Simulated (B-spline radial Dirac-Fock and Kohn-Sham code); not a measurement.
# The Cf atom: differential elastic cross section for electrons at 2 keV

Level of theory: relativistic (Dirac) partial waves in the static field of the Dirac-Fock atom with Furness-McCarthy exchange, without polarisation or absorption potentials; a radial atomic solver.

```
θ (°)  dσ/dΩ (a₀²/sr)  Sherman function
    0             364             0.000
    1             327             0.000
    2             245             0.000
    3             165             0.000
    5            71.5            -0.001
    7            34.4            -0.001
   10            13.3            -0.002
   15            3.97            -0.001
   20            1.87             0.011
   25            1.07             0.026
   30           0.678             0.029
   40           0.306            -0.038
   50           0.167            -0.120
   60           0.128            -0.002
   70           0.109             0.180
   80          0.0666             0.277
   90          0.0226             0.012
  100          0.0333            -0.454
  110          0.0966            -0.147
  120           0.131            -0.011
  130          0.0776             0.098
  140         0.00475             0.323
  150          0.0687            -0.224
  160           0.337            -0.081
  170           0.670            -0.032
  180           0.822             0.000
```

The total elastic cross section is 9.19 a₀², the first transport cross section 1.52 a₀² and the second, weighted with (3/2) sin²θ, 1.50 a₀². The mean deflection is ⟨1 − cos θ⟩ = 0.166, and 7.0 % of the collisions scatter beyond 90°.

On this grid of angles the cross section has minima near 90°, 140°.

Values without a named source are computed, but for edge energies of neutral atoms, which are taken from tables.
